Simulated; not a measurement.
A set of 12 reactions (ligand exchange), with CCSD(T)/CBS values in kJ/mol:

```tsv
reaction	ΔE
`BOB1CO1` + `[SiH3]N[SiH3]` → `BN([SiH3])[SiH3]` + `OB1CO1`	-8.8
`C#CC[SeH]` + PH₃ → `P[SeH]` + `C#CC`	-71.4
`N[SiH2]F` + CH₃NH₂ → `CN[SiH2]F` + NH₃	-4.0
`[SiH3]N[SiH](Cl)Cl` + `CN[SiH2]O` → `CN([SiH3])[SiH2]O` + `N[SiH](Cl)Cl`	2.0
`[NH2][AlH][SiH](F)[SiH3]` + CH₃SH → `CS[SiH](F)[SiH3]` + `[NH2][AlH2]`	-68.8
`Cl[SiH](Cl)Cl` + `OC(F)(F)F` → `FC(F)(F)O[SiH](Cl)Cl` + HCl	3.8
`C/N=C/N[SiH3]` + `[OH][GeH]([F])[SH]` → `[OH][GeH]([F])[S][SiH3]` + `C/N=C\N`	0.3
`FC[CH](F)[SnH3]` + `C=N` → `C=[N][SnH3]` + `FCCF`	-24.6
`CS[S][GeH3]` + `CC(O)=S` → `CC(=S)[O][GeH3]` + `CSS`	51.0
`C[SiH](O)BO` + HCl → `OBCl` + `C[SiH2]O`	-129.2
`C/N=C\[SiH3]` + `NC=O` → `O=CN[SiH3]` + `C=NC`	-71.5
`FC1([SiH3])C=C1` + `[OH][Al]([F])[F]` → `[F][Al]([F])[O][SiH3]` + `FC1C=C1`	-117.2
```

Isolated molecules relaxed with PBE0-D4/def2-TZVP; ΔE leaves out vibrations. CCSD(T)/CBS adds triple-zeta CCSD(T) − MP2 to the extrapolated MP2 energy (def2 sets, frozen cores). This one scheme is used for every species. Double bonds are as drawn, so ΔE can hold a change between cis and trans. Functionals use def2-TZVPP. B3LYP here is the variant with VWN-RPA as its local correlation; programs differ in this. def2 core potentials past Kr. For Ge, Se, Sn outer-core shells are correlated without core-valence functions, which leaves a few kJ/mol of doubt a bond. Scalar relativity is left out up to krypton. Each species was taken in one conformer, which may not be the lowest.

Problem. Give the mean, mean absolute and largest difference (level minus CCSD(T)/CBS, kJ/mol) for: PBE-D4, r2SCAN-D4, PBE0-D4, B3LYP-D4, ωB97M-V, B2PLYP, r2SCAN, PBE0, B3LYP, MP2/def2-TZVPP, CCSD/def2-TZVPP, CCSD(T)/def2-TZVPP, HF/def2-QZVPP, HF/CBS(def2). (Best estimate.)

Solution. The calculation gave: 
```json
{"level": "PBE-D4", "mean": "4.5", "mean absolute": "7.4", "largest": "17.2"}
{"level": "r2SCAN-D4", "mean": "0.3", "mean absolute": "2.9", "largest": "7.7"}
{"level": "PBE0-D4", "mean": "2.7", "mean absolute": "5.0", "largest": "11.0"}
{"level": "B3LYP-D4", "mean": "0.5", "mean absolute": "1.5", "largest": "5.3"}
{"level": "ωB97M-V", "mean": "0.0", "mean absolute": "1.7", "largest": "-4.5"}
{"level": "B2PLYP", "mean": "-0.2", "mean absolute": "3.0", "largest": "-6.2"}
{"level": "r2SCAN", "mean": "0.5", "mean absolute": "3.1", "largest": "7.4"}
{"level": "PBE0", "mean": "3.2", "mean absolute": "5.2", "largest": "11.6"}
{"level": "B3LYP", "mean": "1.6", "mean absolute": "4.6", "largest": "7.2"}
{"level": "MP2/def2-TZVPP", "mean": "-1.8", "mean absolute": "3.4", "largest": "-8.8"}
{"level": "CCSD/def2-TZVPP", "mean": "0.1", "mean absolute": "3.4", "largest": "-7.6"}
{"level": "CCSD(T)/def2-TZVPP", "mean": "0.3", "mean absolute": "2.2", "largest": "7.2"}
{"level": "HF/def2-QZVPP", "mean": "-4.1", "mean absolute": "12.0", "largest": "-34.0"}
{"level": "HF/CBS(def2)", "mean": "-4.1", "mean absolute": "12.1", "largest": "-34.3"}
```

The largest T1 diagnostic in the set is 0.017, for `CC(O)=S` (customary mark 0.02).

CCSD(T)/CBS is a level of theory with its own doubt, and the functionals carry their triple-zeta basis error, so these figures describe this set and don't rank the functionals.

Wall times of runs on species here (2 to 14 atoms): PBE-D4/def2-TZVPP single point (47 runs), 0.25 to 12 s each on 2 to 4 threads, plus one NVIDIA H100 GPU for 2 of the runs; B3LYP-D4/def2-TZVPP single point (47 runs), 0.25 to 24 s each on 2 to 4 threads, plus one NVIDIA H100 GPU for 2 of the runs; B97M-V/def2-TZVPP single point (39 runs), 0.7 to 19 s each on 2 to 4 threads; CCSD(T)/def2-QZVPP single point (10 runs), 0.95 s to 4.8 min each on 2 to 4 threads, plus one NVIDIA H100 GPU for 3 of the runs; PBE0-D4/def2-TZVP relaxation (47 runs), 0.65 s to 3.1 min each on 2 to 4 threads, plus one NVIDIA H100 GPU for 2 of the runs; PBE0-D4/def2-TZVP vibrational analysis (39 runs), 1.5 s to 4.2 min each on 2 to 4 threads. They ran on various AMD EPYC, Arm Neoverse and Intel Xeon processors (where recorded). Some hosts and some GPUs were shared with other jobs. The program was a development build.
